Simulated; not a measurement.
Reactions of C$_{3}$H$_{9}$FSi (`CC([SiH3])CF`).

Computed with an electronic-structure code on PBE0-D4/def2-TZVP structures; ΔE is electronic, products minus reactants. CCSD(T)/CBS is the MP2 limit (def2-TZVPP, def2-QZVPP) plus CCSD(T) − MP2 in def2-TZVPP, frozen cores. This one scheme is used for every species. Functionals use def2-TZVPP. Triplets are unrestricted, without spin–orbit coupling. For Br outer-core shells are correlated without core-valence functions, which leaves a few kJ/mol of doubt a bond. Scalar relativity is left out up to krypton. One conformer a species, not always the lowest.

| reaction | PBE0-D4 (kJ/mol) | B2PLYP (kJ/mol) | ωB97M-V (kJ/mol) | r2SCAN-D4 (kJ/mol) |
| --- | --- | --- | --- | --- |
| `CC([SiH3])CF` + `B[SiH2]N=C` → `B[SiH](C)N=C` + `FCC[SiH3]` | -48 | -49 | -48 | -50 |
| `CC([SiH3])CF` → `C[Si](C)(C)F` | -324 | -331 | -331 | -336 |
| `CC([SiH3])CF` + `N[Si](N)(O)O` → `N[Si](N)(O)O[SiH3]` + `CCCF` | -112 | -125 | -117 | -119 |
| `CC([SiH3])CF` + HBr → `FCC([SiH3])Br` + CH₄ | 5 | 0 | 5 | 2 |
| `CC([SiH3])CF` → `CC(F)[SiH3]` + `[CH2]` (triplet) | 444 | 434 | 449 | 422 |
| `CC([SiH3])CF` + `BO` → `BOC(C)[SiH3]` + `CF` | 60 | 55 | 61 | 59 |
| `CC([SiH3])CF` → `CC[SiH3]` + `[CH]F` | 393 | 367 | 370 | 391 |
| `CC([SiH3])CF` + `N[SiH]([SiH3])Cl` → `C[Si](N)([SiH3])Cl` + `FCC[SiH3]` | -56 | -54 | -56 | -58 |
| `CC([SiH3])CF` + H–F → `CC(F)[SiH3]` + `CF` | 62 | 54 | 59 | 56 |
| `CC([SiH3])CF` + `OC(F)[SiH3]` → `FCOC(F)[SiH3]` + `CC[SiH3]` | 9 | 5 | 9 | 6 |

Give the CCSD(T)/CBS values in the same order. (Best estimate.)

Computed: -47, -333, -120, 1, 447, 60, 372, -54, 70, 11 kJ/mol.

Largest T1 diagnostic: 0.018, for `[CH]F`.

Wall-clock times of runs on species here (2 to 14 atoms): PBE0-D4/def2-TZVPP single point (23 runs), 0.15 to 9 s each on 2 to 4 threads, plus one NVIDIA H100 GPU for one of the runs; PBE0-D4/def2-TZVP vibrational analysis (18 runs), 1.2 s to 3.4 min each on 2 to 4 threads. They ran on various AMD EPYC, Arm Neoverse and Intel Xeon processors (where recorded). Some hosts and some GPUs were shared with other jobs. The program was a development build.
